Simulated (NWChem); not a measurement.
|  | SMILES | formula | geometry optimised at |
|---|---|---|---|
| A | C=[CH][SnH3] | C2H6Sn | PBE0/def2-SVP |
| B | C=[CH][GeH3] | C2H6Ge | PBE0/def2-SVP |
| C | C=C[SiH3] | C2H6Si | PBE0/def2-SVP |
| D | [Be]=[O] | BeO | PBE0/def2-SVP |

Question: Rank by static isotropic polarisability, lowest first, as NWChem gives it at PBE0/def2-SVPD; def2 core potentials past Kr.

Answer: D (25.6 bohr³), C (54.7 bohr³), B (58.0 bohr³), A (68.1 bohr³)
